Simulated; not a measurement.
Several settings on one geometry of InMe2Br (C₂H₆BrIn) (that of the charge 0 singlet, r2SCAN-D4/def2-SVP). The program on 4 threads of Arm Neoverse V2 on a shared host; times are rough.

```xyz
10

In   -0.2304   -0.3931   -0.0022
C     1.8982   -0.7314   -0.0015
H     2.3365   -0.3413    0.9296
H     2.3646   -0.2133   -0.8528
H     2.0918   -1.8100   -0.0734
C    -1.5658    1.2986    0.0049
H    -2.6014    0.9398    0.0731
H    -1.4383    1.8763   -0.9231
H    -1.3432    1.9543    0.8600
Br   -1.5119   -2.5799   -0.0145
```

Totals from different functionals, basis sets or treatments of relativity can't be compared as stabilities.

In the def2 sets In takes a core potential; there is no spin–orbit coupling. HSE06 is defined as in plane-wave codes, on full-range PBE exchange.

The spins typed aren't always the lowest for that charge.

**Question.** Give the basis size and estimate the energy, ⟨S²⟩, dipole and time of these runs.

| run | method | charge | state | further keys |
| --- | --- | --- | --- | --- |
| 1 | UKS PBE0/def2-SVPD | 0 | singlet | final_grid: {core_spheres: 20, valence_spheres: 16, degree: 47}; point_charges: [{charge: -1.00, position_ang: [5.737, 0.095, -0.560]}]; scf: {lower_state_search: off}; forces asked |
| 2 | UKS HSE06/def2-SVP | 1 | doublet | scf: {omitted_lower_state_checks: [starts]}; forces asked |
| 3 | UHF/def2-SVP | 0 | triplet | accuracy: high; scf: {omitted_lower_state_checks: [starts]}; forces asked |

**Answer.** 
| run | functions | energy (Eh) | ⟨S²⟩ | dipole (D) | wall time |
| --- | --- | --- | --- | --- | --- |
| 1 | 161 | -2843.4102 | 0.00 | 5.47 | 5.5 s |
| 2 | 116 | -2843.0521 | 0.76 | – | 3.8 s |
| 3 | 116 | -2840.3492 | 2.13 | 6.21 | 6 s |

At UHF/def2-SVP the charge 0 triplet is spin-contaminated (final ⟨S²⟩ up to 2.13, 2.00 for a pure state).
